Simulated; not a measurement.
Reactions of `[F][In]([F])[O]CC(F)(F)F`.

Gas-phase electronic energies from the program, PBE0-D4/def2-TZVP geometries. CBS: MP2 limit from def2 TZ/QZ plus the TZ coupled-cluster correction, frozen cores. This one scheme is used for every species. Functionals use def2-TZVPP. def2 core potentials past Kr. For In, Te outer-core shells are correlated without core-valence functions, which leaves a few kJ/mol of doubt a bond. Each species was taken in one conformer, which may not be the lowest. Close contacts that the SMILES don't draw, and that count in the energies: F···In 2.52 Å in `[F][In]([F])[O]CC(F)(F)F`.

```tsv
reaction	PBE0-D4 (kJ/mol)	CCSD(T)/CBS(def2) (kJ/mol)
`[F][In]([F])[O]CC(F)(F)F` + CH₄ → `CC[O][In]([F])[F]` + `FC(F)F`	30	34
`[F][In]([F])[O]CC(F)(F)F` + H₂ → `CC(F)(F)F` + `[OH][In]([F])[F]`	-114	-108
`[F][In]([F])[O]CC(F)(F)F` + `OB(O)[TeH]` → `OB(O)[Te]C(F)(F)F` + `C[O][In]([F])[F]`	48	53
`[F][In]([F])[O]CC(F)(F)F` + CH₃SH → `CSC(F)(F)F` + `C[O][In]([F])[F]`	46	54
`[F][In]([F])[O]CC(F)(F)F` + NH₃ → `[NH2][In]([F])[F]` + `OCC(F)(F)F`	8	18
```

Largest T1 diagnostic: 0.018, for `[OH][In]([F])[F]`.

Wall times of runs on species here: PBE0-D4/def2-TZVP vibrational analysis (14 runs), 0.15 s to 3.6 min each. They ran on 2 to 4 threads of various AMD EPYC, Arm Neoverse and Intel Xeon processors (where recorded), plus one NVIDIA H100 GPU for one of the runs. Some shared hosts and GPUs; development build.
